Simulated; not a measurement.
Reaction (redistribution): `[CH3][SbH][SH]` + `C[SiH2][SnH2][F]` → `C[SiH2][SbH][SH]` + `[CH3][SnH2][F]`

Isolated molecules relaxed with PBE0-D4/def2-TZVP; ΔE leaves out vibrations. CCSD(T)/CBS is the MP2 limit (def2-TZVPP, def2-QZVPP) plus CCSD(T) − MP2 in def2-TZVPP, frozen cores. Elements past krypton have def2 core potentials. For Sb, Sn outer-core shells are correlated without core-valence functions, which leaves a few kJ/mol of doubt a bond. One conformer a species, not always the lowest.

`[CH3][SbH][SH]`:

```xyz
8

C     0.103    0.581   -0.998
Sb   -1.263    0.150    0.612
S    -0.385   -2.041    1.185
H    -0.147   -0.059   -1.844
H     1.131    0.398   -0.690
H    -0.012    1.627   -1.289
H    -0.329    1.009    1.765
H     0.903   -1.666    1.259
```

`C[SiH2][SnH2][F]`:

Z-matrix (Å, degrees):
```
C
Si 1 1.871
H 1 1.092 2 110.2
H 1 1.092 2 110.6 3 120.1
H 1 1.092 2 110.9 3 -119.7
Sn 2 2.567 1 109.3 3 56.0
H 2 1.487 1 111.5 3 -63.0
H 2 1.489 1 111.8 3 175.9
F 6 1.940 2 102.5 1 -43.1
H 6 1.711 2 116.7 1 68.9
H 6 1.709 2 118.1 1 -156.4
```

`C[SiH2][SbH][SH]`:

Cartesian coordinates in Å:
```
C 0.071 0.720 -1.583
Si 0.771 -0.408 -0.265
Sb -1.174 -1.558 0.975
S -1.876 0.536 2.010
H 0.868 1.278 -2.080
H -0.470 0.147 -2.339
H -0.623 1.435 -1.134
H 1.561 0.371 0.730
H 1.662 -1.445 -0.860
H -0.146 -2.064 2.248
H -0.644 0.987 2.300
```

`[CH3][SnH2][F]`:

```xyz
8

C    -1.141    0.095    0.216
Sn    0.923   -0.225   -0.173
F     1.660    1.554   -0.328
H    -1.252    0.646    1.150
H    -1.575    0.674   -0.598
H    -1.664   -0.859    0.298
H     1.259   -0.954   -1.679
H     1.791   -0.931    1.115
```

```
           species  CCSD(T)/def2-TZVPP energy (Eh)
  `[CH3][SbH][SH]`                      -678.38260
`C[SiH2][SnH2][F]`                      -644.72231
`C[SiH2][SbH][SH]`                      -968.65530
  `[CH3][SnH2][F]`                      -354.45628
```

**Question.** Work out ΔE.

**Answer.** ΔE = (-968.65530) + (-354.45628) − (-678.38260) − (-644.72231) = -0.00667 Eh = -17.5 kJ/mol. CCSD(T)/CBS gives -17.9 kJ/mol.

Largest T1 diagnostic among the species: 0.013.

The D4 term adds −3.8 kJ/mol with B3LYP and −2.2 kJ/mol with PBE0; it sums over pairs of atoms, weighted by their polarisabilities, and B3LYP, whose exchange is more repulsive, gets the larger term. In def2-TZVPP, CCSD(T) changes the Hartree–Fock value by −3.7 kJ/mol (the triples alone add −1.0 kJ/mol) and MP2 changes it by −7.3 kJ/mol.

B3LYP here is the variant with VWN-RPA as its local correlation; programs differ in this.

Wall-clock times of runs on species here (8 to 11 atoms): PBE0-D4/def2-TZVPP single point (4 runs), 1.1 to 3.5 s each; MP2/def2-QZVPP single point (4 runs), 6.5 to 21 s each; PBE0-D4/def2-TZVP relaxation (4 runs), 16 to 38 s each; CCSD(T)/def2-TZVPP single point (4 runs), 56 s to 1.7 min each; PBE0-D4/def2-TZVP vibrational analysis (3 runs), 89 s to 2.2 min each. They ran on 2 to 4 threads of various AMD EPYC, Arm Neoverse and Intel Xeon processors (where recorded). Some hosts were shared with other jobs. The program was a development build.
